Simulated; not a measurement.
Consider the ligand exchange at the Sn–C bond: `CC1=C[CH]1[SnH3]` + `CCO` → `CC[O][SnH3]` + `CC1=CC1`.

Isolated molecules relaxed with PBE0-D4/def2-TZVP; ΔE leaves out vibrations. CBS: MP2 limit from def2 TZ/QZ plus the TZ coupled-cluster correction, frozen cores. DFT in def2-TZVPP. Elements past krypton have def2 core potentials. For Sn outer-core shells are correlated without core-valence functions, which leaves a few kJ/mol of doubt a bond. Each species was taken in one conformer, which may not be the lowest.

```json
{"level": "PBE0-D4", "ΔE (eV)": "-0.36"}
{"level": "CCSD/CBS(def2)", "ΔE (eV)": "-0.43"}
```

(1) What does CCSD(T)/CBS give? (An estimate is asked.)

Largest T1 diagnostic among the species: 0.013.

Answers

(1) The calculation gave: -0.41 eV. The listed levels differ from it by 0.05, -0.02 eV.

In def2-TZVPP, CCSD(T) changes the Hartree–Fock value by +0.17 eV (the triples alone add +0.02 eV) and MP2 changes it by +0.20 eV.

CCSD(T)/CBS has its own doubt, a few kJ/mol and more with outer-core shells, so smaller differences from it don't rank the levels.

Wall-clock times of runs on species here: CCSD(T)/def2-TZVPP single point (4 runs), 30 s to 4.6 min each. They ran on 2 to 4 threads of various AMD EPYC and Arm Neoverse processors (where recorded), plus one NVIDIA H100 GPU for one of the runs. Some shared hosts and GPUs; development build.
